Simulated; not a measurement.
One change: `OC1N[SiH2]1` becomes `FC1N[SiH2]1`.

PBE0-D4/def2-TZVP geometries, multiplicity 1. Each molecule was computed in one conformer, which needn't be the lowest.

```
                                          property  `OC1N[SiH2]1`
                 HOMO energy (PBE/def2-TZVPP) / eV          -5.42
           HOMO–LUMO gap (ωB97M-V/def2-TZVPP) / eV          10.44
  size of the dipole moment (B3LYP/def2-TZVPP) / D           0.84
                 LUMO energy (PBE/def2-TZVPP) / eV          -0.99
             HOMO energy (ωB97M-V/def2-TZVPP) / eV          -8.91
size of the dipole moment (ωB97M-V/def2-TZVPP) / D           0.80
```

Question: Give the same properties after the change, and the shifts. (Estimate.)

Answer: Computed: 
| property | `FC1N[SiH2]1` | shift |
| --- | --- | --- |
| HOMO energy (PBE/def2-TZVPP) / eV | -6.25 | -0.83 |
| HOMO–LUMO gap (ωB97M-V/def2-TZVPP) / eV | 11.04 | 0.60 |
| size of the dipole moment (B3LYP/def2-TZVPP) / D | 2.61 | 1.77 |
| LUMO energy (PBE/def2-TZVPP) / eV | -1.29 | -0.30 |
| HOMO energy (ωB97M-V/def2-TZVPP) / eV | -9.79 | -0.88 |
| size of the dipole moment (ωB97M-V/def2-TZVPP) / D | 2.63 | 1.83 |

With PBE0 the HOMO falls by 0.89 eV and the LUMO falls by 0.30 eV, so the gap widens by about 0.59 eV. PBE moves the HOMO by -0.83 eV and ωB97M-V by -0.88 eV. The zero-point energy changes by -31.3 kJ/mol with -3 modes. Dipoles are sizes alone; their direction can turn.

B3LYP here is the variant with VWN-RPA as its local correlation; programs differ in this.

Positive LUMOs are unbound, so they and the gaps depend on the basis.

Wall times of runs on species here (8 to 9 atoms): PBE0-D4/def2-TZVPP single point (2 runs), 3.4 to 3.7 s each; B97M-V/def2-TZVPP single point (2 runs), 9.5 to 13 s each; wB97M-V/def2-TZVPP single point (2 runs), 11 to 15 s each; PBE0-D4/def2-TZVP relaxation (2 runs), 34 to 71 s each; PBE0-D4/def2-TZVP vibrational analysis (2 runs), 98 s to 2.3 min each. They ran on 2 threads of Arm Neoverse V1. The hosts were shared, and the program was a development build.
